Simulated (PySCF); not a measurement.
## Deuteron quadrupole couplings in `CC(F)(F)[Si@@H](S)C1CC1`

C5H10F2SSi.
Atom-mapped SMILES: `[CH3:1][C:2]([F:3])([F:4])[Si@@H:5]([SH:6])[CH:7]1[CH2:8][CH2:9]1` (hydrogens: H10, H11, H12 on C1; H13 on Si5; H14 on S6; H15 on C7; H16, H17 on C8; H18, H19 on C9)

Structure used (GFN2-xTB), in Å, numbered top down from 1:
```xyz
19
C5H10F2SSi angstrom
C     -3.047   -0.227    0.049
C     -1.636   -0.537    0.498
F     -1.474   -0.119    1.803
F     -1.468   -1.899    0.564
Si    -0.210    0.220   -0.583
S     -0.293    2.353   -0.302
C      1.410   -0.545   -0.019
C      2.649   -0.341   -0.855
C      2.545    0.319    0.473
H     -3.764   -0.641    0.756
H     -3.180    0.849   -0.012
H     -3.211   -0.669   -0.930
H     -0.549    0.009   -1.986
H     -0.542    2.315    1.000
H      1.326   -1.515    0.457
H      3.324   -1.175   -0.972
H      2.567    0.276   -1.737
H      2.398    1.389    0.499
H      3.144   -0.055    1.290
```

Level: PBE0/pcSseg-1 (PySCF, non-relativistic); Q(2H) = 0.00286 b; rigid geometry, the same for H and D, with no vibrational averaging.

Question: Rank these positions by the coupling χzz of a deuteron there, largest first.
A. H18 (methylene hydrogen)
B. H14 (S–H hydrogen)
C. H10 (methyl hydrogen)
D. H19 (methylene hydrogen)
E. H13 (Si–H hydrogen)

Answer: D (223 kHz), A (218 kHz), C (209 kHz), B (171 kHz), E (110 kHz).

Tabulate Vzz, the asymmetry η and χzz = 234.96 MHz × Q × Vzz for every hydrogen position.

```json
{"atom": "H10", "bonded to": "C1", "bond length (Å)": "1.088", "Vzz (au)": "0.3107", "η": "0.02", "χzz (kHz)": "209"}
{"atom": "H11", "bonded to": "C1", "bond length (Å)": "1.086", "Vzz (au)": "0.3107", "η": "0.04", "χzz (kHz)": "209"}
{"atom": "H12", "bonded to": "C1", "bond length (Å)": "1.086", "Vzz (au)": "0.3142", "η": "0.04", "χzz (kHz)": "211"}
{"atom": "H13", "bonded to": "Si5", "bond length (Å)": "1.459", "Vzz (au)": "0.1644", "η": "0.02", "χzz (kHz)": "110"}
{"atom": "H14", "bonded to": "S6", "bond length (Å)": "1.326", "Vzz (au)": "0.2549", "η": "0.11", "χzz (kHz)": "171"}
{"atom": "H15", "bonded to": "C7", "bond length (Å)": "1.084", "Vzz (au)": "0.3237", "η": "0.08", "χzz (kHz)": "218"}
{"atom": "H16", "bonded to": "C8", "bond length (Å)": "1.079", "Vzz (au)": "0.3321", "η": "0.07", "χzz (kHz)": "223"}
{"atom": "H17", "bonded to": "C8", "bond length (Å)": "1.080", "Vzz (au)": "0.3303", "η": "0.08", "χzz (kHz)": "222"}
{"atom": "H18", "bonded to": "C9", "bond length (Å)": "1.080", "Vzz (au)": "0.3244", "η": "0.07", "χzz (kHz)": "218"}
{"atom": "H19", "bonded to": "C9", "bond length (Å)": "1.079", "Vzz (au)": "0.3316", "η": "0.07", "χzz (kHz)": "223"}
```

Average by the element that carries the hydrogen.

on C: 217 kHz over 8 positions, mean bond length 1.083 Å; on Si: 110 kHz over 1 position, mean bond length 1.459 Å; on S: 171 kHz over 1 position, mean bond length 1.326 Å.

How does χzz go with the bond length over the 8 C–H bonds?

A straight-line fit has a slope of -15.7 kHz for each 0.01 Å, with a correlation coefficient of -0.95, over lengths from 1.079 to 1.088 Å. The longer bonds have the smaller couplings here.

Give the 2H NMR doublet splittings at H17 for a magnetic field along the z, y and x axes of the gradient: 3χ/2, 3χ(1 + η)/4, 3χ(1 − η)/4.

With |χ| = 221.9 kHz and η = 0.077: 333, 179 and 154 kHz, to first order and without motion.

One conformer (not necessarily the lowest) at the GFN2-xTB geometry, without solvent, vibrations or thermal averaging. GFN2-xTB bond lengths can be off by several hundredths of an ångström, more for odd bonds, and the gradients follow them. With a basis this small, the couplings can be 20 % off.

Run time: the PBE0/pcSseg-1 NMR shielding run behind this (19 atoms in its input) took 55 s on one thread of Arm Neoverse V1, with a peak memory of 1 GiB. The host was shared with other jobs, which can slow a run.
